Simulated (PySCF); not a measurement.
Al2(mu-Br)2(F)4 (Al2Br2F4), SMILES [F][Al]([F])[Br].[F][Al]([F])[Br] (of the two monomers; the molecule is their bridged dimer), neutral, multiplicity 1.

Geometry optimised at B3LYP-D3(BJ)/def2-SVP. The isomer is the one that the SMILES or the coordinates give; other isomers of the formula were not compared.

All values below come from B3LYP/def2-TZVP (PySCF).

Computed frontier levels, gap, dipole moment:
* **highest occupied level**: -9.83 eV
* **lowest empty level**: -1.54 eV
* **orbital gap**: 8.28 eV
* **dipole moment**: 0.000 e·Å
* **quadrupole, principal values (traceless, Buckingham form, about the centre of nuclear charge)**: -10.72, -8.93, 19.66 D·Å
